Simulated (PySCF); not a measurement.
Someone meant to run PBE0/6-31G* run with PySCF on cyclopropane (C3H6), singlet, geometry from GFN2-xTB.

The PySCF input:
```python
from pyscf import gto, scf, dft

mol = gto.M(
    atom='''
C    -0.00311159    1.63249553    0.02697869
C     1.41545857   -0.81379075    0.00090713
C    -1.41234699   -0.81870478   -0.02788582
H    -0.02256424    2.72134011    1.75162700
H     0.01208274    2.77779923   -1.66074795
H     2.40134347   -1.34241699   -1.70465963
H     2.36669651   -1.39887609    1.70771532
H    -2.39610273   -1.40715268    1.65922011
H    -2.36145575   -1.35069358   -1.75315484
''',
    basis='6-31g*',
    charge=0,
    spin=0,
    verbose=4,
)

mf = dft.RKS(mol)
mf.xc = 'pbe0'
mf.kernel()
mf.analyze()
```

Output, abridged:

```
PySCF version 2.14.0

[INPUT] verbose = 4
[INPUT] num. atoms = 9
[INPUT] num. electrons = 24
[INPUT] charge = 0
[INPUT] spin (= nelec alpha-beta = 2S) = 0
[INPUT] symmetry False subgroup None
[INPUT] Mole.unit = angstrom
[INPUT] Symbol           X                Y                Z      unit          X                Y                Z       unit  Magmom
[...]
nuclear repulsion = 40.296897701414
number of shells = 30
number of NR pGTOs = 105
number of NR cGTOs = 54
basis = 6-31g*
ecp = {}

******** <class 'pyscf.dft.rks.RKS'> ********
method = RKS
initial guess = minao
damping factor = 0
level_shift factor = 0
DIIS = <class 'pyscf.scf.diis.CDIIS'>
diis_start_cycle = 1
diis_space = 8
diis_damp = 0
SCF conv_tol = 1e-09
SCF conv_tol_grad = None
SCF max_cycles = 50
direct_scf = True
direct_scf_tol = 1e-13
XC library pyscf.dft.libxc version 7.1.2
    S. Lehtola, C. Steigemann, M. J. T. Oliveira, and M. A. L. Marques,  SoftwareX 7, 1–5 (2018)
XC functionals = pbe0
    C. Adamo and V. Barone,  J. Chem. Phys. 110, 6158 (1999)
    M. Ernzerhof and G. E. Scuseria,  J. Chem. Phys. 110, 5029 (1999)
radial grids:
    Treutler-Ahlrichs [JCP 102, 346 (1995); DOI:10.1063/1.469408] (M4) radial grids

becke partition: Becke, JCP 88, 2547 (1988); DOI:10.1063/1.454033
pruning grids: <function nwchem_prune>
grids dens level: 3
symmetrized grids: False
atomic radii adjust function: <function treutler_atomic_radii_adjust>
small_rho_cutoff = 0
Set gradient conv threshold to 3.16228e-05
Initial guess from minao.
tot grids = 101208
init E= -115.614967977559
[...]
cycle= 1 E= -116.222251105834  delta_E= -0.607  |g|= 0.778  |ddm|= 2.13
[...]
cycle= 2 E= -114.110838516637  delta_E= 2.11  |g|= 2.16  |ddm|= 2.98
[...]
cycle= 3 E= -116.490030701748  delta_E= -2.38  |g|= 0.181  |ddm|= 2.15
[...]
cycle= 4 E= -116.505908776652  delta_E= -0.0159  |g|= 0.0222  |ddm|= 0.227
[...]
cycle= 5 E= -116.506207299325  delta_E= -0.000299  |g|= 0.00345  |ddm|= 0.0359
[...]
cycle= 6 E= -116.506228260815  delta_E= -2.1e-05  |g|= 0.00155  |ddm|= 0.0133
[...]
cycle= 7 E= -116.506236305073  delta_E= -8.04e-06  |g|= 0.0013  |ddm|= 0.013
[...]
cycle= 8 E= -116.506236655853  delta_E= -3.51e-07  |g|= 0.00125  |ddm|= 0.00219
[...]
cycle= 9 E= -116.506237411912  delta_E= -7.56e-07  |g|= 0.000441  |ddm|= 0.00247
[...]
cycle= 10 E= -116.506237496659  delta_E= -8.47e-08  |g|= 2.97e-05  |ddm|= 0.000502
[...]
cycle= 11 E= -116.50623749707  delta_E= -4.1e-10  |g|= 1.21e-05  |ddm|= 7.32e-05
[...]
Extra cycle  E= -116.506237496788  delta_E= 2.81e-10  |g|= 2.7e-05  |ddm|= 6.53e-05
converged SCF energy = -116.506237496788
**** SCF Summaries ****
Total Energy =                        -116.506237496788202
Nuclear Repulsion Energy =              40.296897701413975
One-electron Energy =                 -234.720550064645920
Two-electron Energy =                   77.917414866443750
Two-electron Coulomb Energy =           94.708501831402941
DFT Exchange-Correlation Energy =      -16.791086964959199
HOMO-LUMO gap [eV] =                     2.416486655819968
**** MO energy ****
[...]
 ** Mulliken pop on meta-lowdin orthogonal AOs  **
 ** Mulliken pop  **
 ** Mulliken atomic charges  **
charge of    0C =      0.03235
charge of    1C =      0.03231
charge of    2C =      0.03233
charge of    3H =     -0.01616
charge of    4H =     -0.01616
charge of    5H =     -0.01616
charge of    6H =     -0.01617
charge of    7H =     -0.01617
charge of    8H =     -0.01617
Dipole moment(X, Y, Z, Debye): -0.00010,  0.00044, -0.00019
```

Q: Find the mistake and give the fix.

A: Coordinates in bohr were typed where the program reads ångström. The run ends without an error, but with the wrong result: -116.50624 Eh against -117.74504 Eh for the correct input (777.4 kcal/mol). Signs: nuclear repulsion 40.30 Eh in place of 76.15 Eh. Mend: convert the coordinates to ångström or declare the unit.
```diff
     atom='''
-C    -0.00311159    1.63249553    0.02697869
-C     1.41545857   -0.81379075    0.00090713
-C    -1.41234699   -0.81870478   -0.02788582
-H    -0.02256424    2.72134011    1.75162700
-H     0.01208274    2.77779923   -1.66074795
-H     2.40134347   -1.34241699   -1.70465963
-H     2.36669651   -1.39887609    1.70771532
-H    -2.39610273   -1.40715268    1.65922011
-H    -2.36145575   -1.35069358   -1.75315484
+C    -0.001647    0.863879    0.014277
+C     0.749028   -0.430640    0.000480
+C    -0.747382   -0.433240   -0.014757
+H    -0.011940    1.440071    0.926921
+H     0.006394    1.469948   -0.878830
+H     1.270736   -0.710376   -0.902067
+H     1.252402   -0.740253    0.903684
+H    -1.267963   -0.744633    0.878021
+H    -1.249629   -0.714756   -0.927730
 ''',
```
